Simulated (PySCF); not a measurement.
H$_{2}$Br$_{3}$NSi (SMILES N[Si](Br)(Br)Br), singlet, at a GFN2-xTB geometry; CASSCF(10,8)/STO-3G (PySCF).

Starting point, a job that works:

The PySCF input:
```python
from pyscf import gto, scf, mcscf
import numpy

mol = gto.M(
    atom='''
N     2.076219   -0.629847   -0.260812
Si    0.462694   -0.145695   -0.036686
Br   -0.777493   -1.367160   -1.394915
Br    0.348019    1.996599   -0.558465
Br   -0.318898   -0.397826    2.028951
H     2.333643   -1.597698   -0.344018
H     2.848121   -0.060103    0.038329
''',
    basis='sto-3g',
    charge=0,
    spin=0,
    verbose=3,
)

mf = scf.RHF(mol)
mf.kernel()
mc = mcscf.CASSCF(mf, 8, 10)
mc.fix_spin_(ss=0.0)
mc.kernel()
occ = numpy.linalg.eigvalsh(mc.fcisolver.make_rdm1(mc.ci, mc.ncas, mc.nelecas))[::-1]
ss = mc.fcisolver.spin_square(mc.ci, mc.ncas, mc.nelecas)[0]
print('natural occupations', occ.round(4), ' <S^2>', round(ss, 4))
```

It converges to -7974.71297 Eh.

Edit:
```diff
 mf.kernel()
-mc = mcscf.CASSCF(mf, 8, 10)
+mc = mcscf.CASSCF(mf, 71, 10)
 mc.fix_spin_(ss=0.0)
```

Task: Predict the outcome of the edited job.

Result: The active space reaches past the basis. The run stops with an error: `AssertionError`.

Edit:
```diff
 mf.kernel()
-mc = mcscf.CASSCF(mf, 8, 10)
+mc = mcscf.CASSCF(mf, 8, 11)
 mc.fix_spin_(ss=0.0)
```

Task: What happens when this is run?

Result: The active electrons leave an odd number for the core. The run stops with an error: `AssertionError`.
